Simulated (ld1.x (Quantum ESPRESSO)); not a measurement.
## Pseudopotential generation for Np: ultrasoft, PBEsol, fully relativistic.

| Item | Value |
| --- | --- |
| Element | Np (Z = 93) |
| Generator | ld1.x (Quantum ESPRESSO) 7.5 |
| Type | ultrasoft |
| Functional | PBEsol |
| Relativity | fully relativistic |
| Frozen core | [Xe] 4f14 5d10 |
| Valence charge | 15 |
| Reference configuration | 5f4 6s2 6p6 6d1 7s0 7p0 (charge +2) |
| Partial waves | 6s (bound): rcut 1.90, rcutus 2.30 bohr; 7s (bound, empty): rcut 1.90, rcutus 2.30 bohr; 6p (bound): rcut 2.30, rcutus 2.50 bohr; 7p (bound, empty): rcut 2.30, rcutus 2.50 bohr; 6d (bound): rcut 1.65, rcutus 2.15 bohr; 6d channel at 1.8 Ry: rcut 1.65, rcutus 2.15 bohr; 5f (bound): rcut 1.25, rcutus 1.70 bohr; 5f channel at -0.9 Ry: rcut 1.25, rcutus 1.70 bohr |
| Local potential | all-electron potential smoothed inside 1.70 bohr (lloc = -2) |
| Core correction | a·sin(br)/r model core, default radius (core density twice the valence density) |
| Augmentation charge | PSQ, radius 1.45 bohr |

Open shells are filled in proportion to 2j + 1 (rel_dist='average').

Q: Is a potential produced?

A: No. ld1.x (Quantum ESPRESSO) 7.5 stopped with "chargeps: negative rho": the spherical valence density built from the smooth waves and the augmentation charge turned negative at some radius.

Run time: the run behind this lasted 0.25 s of wall time on one thread (processor not recorded).
